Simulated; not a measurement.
Reactions of `C=[N][AlH][SH]`.

Program: an electronic-structure code. Geometries: PBE0-D4/def2-TZVP. ΔE: electronic, gas phase. CCSD(T)/CBS adds triple-zeta CCSD(T) − MP2 to the extrapolated MP2 energy (def2 sets, frozen cores). This one scheme is used for every species. For Se outer-core shells are correlated without core-valence functions, which leaves a few kJ/mol of doubt a bond. Scalar relativity is left out up to krypton. Each species was taken in one conformer, which may not be the lowest. Close contacts that the SMILES don't draw, and that count in the energies: H···Al 1.94 Å in `CB[Se][AlH][SH]`.

**Question.** Order these by ΔE at CCSD(T)/CBS, lowest first. (Best estimate.)
A. `C=[N][AlH][SH]` + `CB[Se]CF` → `CB[Se][AlH][SH]` + `C=NCF`
B. `C=[N][AlH][SH]` + SiH₄ → `C=[N][AlH][SiH3]` + H₂S
C. `C=[N][AlH][SH]` + H–F → `[F][AlH][SH]` + `C=N`
D. `C=[N][AlH][SH]` + `CC` → `C=[N][AlH][CH2]C` + H₂S
E. `C=[N][AlH][SH]` + `FC[SiH3]` → `F[CH]([SiH3])[AlH][SH]` + `C=N`
F. `C=[N][AlH][SH]` + `[SiH3]S` → `[SiH3][S][AlH][SH]` + `C=N`
G. `C=[N][AlH][SH]` + `CNC` → `C[N](C)[AlH][SH]` + `C=N`
H. `C=[N][AlH][SH]` + H₂ → `C=[N][AlH2]` + H₂S

**Answer.** C (-1.17 eV), A (-0.73 eV), F (-0.54 eV), G (-0.19 eV), E (+0.79 eV), H (+0.99 eV), B (+1.10 eV), D (+1.35 eV).

Largest T1 diagnostic: 0.015, for `C=[N][AlH][SiH3]`.

Wall-clock times of runs on species here: PBE0-D4/def2-TZVP vibrational analysis (16 runs), 0.15 s to 3.4 min each. They ran on 2 to 4 threads of various AMD EPYC, Arm Neoverse and Intel Xeon processors (where recorded). Some shared hosts; development build.
